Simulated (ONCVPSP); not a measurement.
**fermium: what ONCVPSP 4.0.1 does with a changed input**

Command:

```bash
oncvpsp.x < Fm.dat > Fm.out
```

Input:

```
# ATOM AND REFERENCE CONFIGURATION
# atsym  z   nc   nv     iexc    psfile
  Fm 100.00   13    3  -116133      upf
#
#   n    l    f
    1    0    2.00
    2    0    2.00
    2    1    6.00
    3    0    2.00
    3    1    6.00
    3    2   10.00
    4    0    2.00
    4    1    6.00
    4    2   10.00
    4    3   14.00
    5    0    2.00
    5    1    6.00
    5    2   10.00
    5    3   12.00
    6    0    2.00
    6    1    6.00
#
# PSEUDOPOTENTIAL AND OPTIMIZATION
# lmax
    3
#
#   l,   rc,      ep,       ncon, nbas, qcut
    0    1.85    0.00    4    8    7.10
    1    2.70    0.00    5    8    5.30
    2    2.25    0.10    4    8    4.00
    3    1.20    0.00    4    8   11.90
#
# LOCAL POTENTIAL
# lloc, lpopt,  rc(5),   dvloc0
    4    7    1.20    1.00
#
# VANDERBILT-KLEINMAN-BYLANDER PROJECTORs
# l, nproj, debl
    0    2    1.50
    1    1    4.00
    2    2    2.20
    3    2    1.50
#
# MODEL CORE CHARGE
# icmod, fcfact, rcfact
    3    4.00    1.50
#
# LOG DERIVATIVE ANALYSIS
# epsh1, epsh2, depsh
   -4.00    5.00    0.02
#
# OUTPUT GRID
# rlmax, drl
    6.00    0.01
#
# TEST CONFIGURATIONS
# ncnf
    4
# nvcnf
#   n    l    f
    4
    5    3   12.00
    6    0    2.00
    6    1    6.00
    7    0    2.00
#
    4
    5    3   12.00
    6    0    2.00
    6    1    6.00
    7    0    1.00
#
    3
    5    3   11.00
    6    0    2.00
    6    1    6.00
#
    5
    5    3   11.00
    6    0    2.00
    6    1    6.00
    6    2    1.00
    7    0    2.00
#
```

This is an input that runs to its end, with one change: lpopt set to 7. The unchanged file is no sound one. Note: ghosts flagged at negative energy: s at -120.4 eV, p at -33.1 eV; GHOST(+) flagged for d at 149.2 eV. A true bound ghost makes a file unfit for plane-wave use.

How does the run end?

The program refuses the input: "test_data: must have 1 <= lpopt <= 5".

```
ONCVPSP  (Optimized Norm-Conservinng Vanderbilt PSeudopotential)
scalar-relativistic version 4.0.1

test_data: must have 1 <= lpopt <= 5
ERROR: test_data found   1 ERROR; stopping
```
